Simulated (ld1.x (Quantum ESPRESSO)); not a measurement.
## Configuration tests for californium (Cf) (TM)

ld1.x (Quantum ESPRESSO) 7.5 input, shortened:

```
&input
   title='Cf', zed=98., rel=2, dft='PZ', iswitch=3,
   config='[Rn] 5f9 6d1 7s1 7p1', rel_dist='average'
 /
 &inputp
   pseudotype=2, tm=.true., lloc=2,
   nlcc=.true., rcore=1.40
 /
3
7S  1  0   1.00   0.00  2.30  2.30  0.0
7P  2  1   1.00   0.00  4.20  4.20  0.0
6D  3  2   1.00   0.00  3.20  3.20  0.0
 &test
   configts(1)='6d1 7s1 7p1'
 /
```

Open shells are filled in proportion to 2j + 1 (rel_dist='average').

Energies are relative to the spin-unpolarised reference configuration 6d1 7s1 7p1; without spin polarisation the order of configurations can differ from experiment. Not all tests gave a result: 3 of 7 tests not solved or not reliable. Left out of the table: 6d1 7s2 7p0 (pseudo-atom not self-consistent, printed error +116 meV); 6d1.5 7s1.5 7p0 (pseudo-atom not self-consistent, printed error +581 meV); 6d0 7s2 7p1 (solver errors, printed error -834 meV). The d channel is local and has no spin–orbit splitting in the pseudo-atom.

(1) Give the all-electron excitation energy and the error of the potential for: 6d1 7s1 7p0; 6d1 7s0 7p0; 6d1 7s1.5 7p0; 6d2 7s0 7p0.

Levels in the configuration 6d1 7s1.5 7p0:

```
   level  all-electron (eV)  pseudo (eV)
6d j=3/2             -5.303       -4.800
6d j=5/2             -4.623       -4.800
7s j=1/2             -7.591       -7.552
```

Note: ghost state, extra bound levels that the all-electron valence spectrum of the same l lacks: s at -10.9 eV. A true bound ghost makes a file unfit for plane-wave use. The potential misses its own reference levels by up to 0.4 eV.

Results:

(1)

```csv
valence configuration,charge,ΔE all-electron (eV),error AE − PS (meV)
6d1 7s1 7p0,+1,3.870,-4.4
6d1 7s0 7p0,+2,17.402,-52
6d1 7s1.5 7p0,+0.5,-0.644,-9.9
6d2 7s0 7p0,+1,6.428,-58
```

Run time: the calculation behind this took 4.8 s (wall time) on one thread (processor not recorded).
